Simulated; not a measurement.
`C=[N][GaH2]` + `C=CC#N` → `C=[CH][GaH2]` + `C=NC#N` at 700 K and 1 bar (formal exchange of groups at a Ga–N bond).

Computed with an electronic-structure code on PBE0-D4/def2-TZVP structures; ΔE is electronic, products minus reactants. CBS: MP2 limit from def2 TZ/QZ plus the TZ coupled-cluster correction, frozen cores. For Ga outer-core shells are correlated without core-valence functions, which leaves a few kJ/mol of doubt a bond. Scalar relativity is left out up to krypton.

```tsv
species	CCSD(T)/CBS energy (Eh)	H − E (kJ/mol)	S (J/(mol·K))
`C=[N][GaH2]`	-2019.05960	166.4	378.6
`C=CC#N`	-170.61843	181.2	342.6
`C=[CH][GaH2]`	-2003.00582	201.1	382.4
`C=NC#N`	-186.64420	146.1	330.7
```

H − E and S are ideal-gas, rigid-rotor, harmonic terms from PBE0-D4/def2-TZVP. 1 Eh = 2625.50 kJ/mol, R = 8.31446 J/(mol·K).

Question: By hand: ΔE, ΔH, ΔS and ΔG.

Answer: ΔE = (-2003.00582) + (-186.64420) − (-2019.05960) − (-170.61843) = 0.02801 Eh = 73.5 kJ/mol. Δ(H − E) = 201.1 + 146.1 − 166.4 − 181.2 = -0.4, so ΔH = 73.1 kJ/mol. ΔS = 382.4 + 330.7 − 378.6 − 342.6 = -8.1 J/(mol·K). ΔG = 73.1 − 700 × (-8.1)/1000 = 78.8 kJ/mol.

Question: By hand: the equilibrium constant, and the temperature at which ΔG would vanish if ΔH and ΔS stayed fixed.

Answer: log₁₀ K = −ΔG/(RT ln 10) = -5.9. ΔH and −TΔS have one sign here, so there is no such temperature.

The number of gas molecules stays the same, so ΔS is small and ΔH decides. A doubt of 5 kJ/mol in ΔE shifts log₁₀ K by 0.4 here. These are equilibria of isolated gas molecules and say nothing of rates. Largest T1 diagnostic: 0.017 (customary marks: 0.02 for closed shells, 0.045 for open ones).

Wall-clock times of runs on species here (6 to 8 atoms): PBE0-D4/def2-TZVP relaxation (4 runs), 7 to 20 s each; PBE0-D4/def2-TZVP vibrational analysis (4 runs), 30 to 51 s each. They ran on 2 to 4 threads of various Arm Neoverse and Intel Xeon processors. The hosts were shared, so the times are rough. The program was a development build.
